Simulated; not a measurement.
The same atomization along the group O, S, Se, Te.

Gas-phase electronic energies from the program, PBE0-D4/def2-TZVP geometries. CBS: MP2 limit from def2 TZ/QZ plus the TZ coupled-cluster correction, frozen cores. This one scheme is used for every species, atoms too. Open shells (•) are unrestricted, without spin–orbit coupling. Spin–orbit coupling would lower the free atoms: a little for C, O, S, Si; clearly for Se; strongly for Te. Elements past krypton have def2 core potentials. For Se, Te outer-core shells are correlated without core-valence functions, so the limit isn't a true one: a few kJ/mol of doubt a bond, and 10 to 20 or more in all where bonds break to atoms. Scalar relativity is left out up to krypton. Each species was taken in one conformer, which may not be the lowest.

| reaction | CCSD(T)/CBS(def2) (kJ/mol) |
| --- | --- |
| `C[SiH](N)O` → C• + 7 H• + N• + O• + Si• | ? |
| `C[SiH](N)S` → C• + 7 H• + N• + S• + Si• | 3811 |
| `C[SiH](N)[SeH]` → C• + 7 H• + N• + Se• + Si• | 3741 |
| `C[SiH](N)[TeH]` → C• + 7 H• + N• + Te• + Si• | 3655 |

Fill in the missing values. (Estimate.)

The program gave: `C[SiH](N)O` → C• + 7 H• + N• + O• + Si•: +4060.3 kJ/mol.

Largest T1 diagnostic: 0.012, for Si•.

For atomizations the MP2-based limit and the directly extrapolated one differ by several kJ/mol either way, and by 10 to 25 for some Ge, Se and Sn compounds, so smaller differences from it don't rank the levels.

Wall times of runs on species here (11 atoms): PBE0-D4/def2-TZVP relaxation (4 runs), 23 to 36 s each on 2 to 4 threads; PBE0-D4/def2-TZVP vibrational analysis, 2.5 min on 2 threads. The processor was Arm Neoverse V2 (where recorded). Some hosts were shared, and the program was a development build.
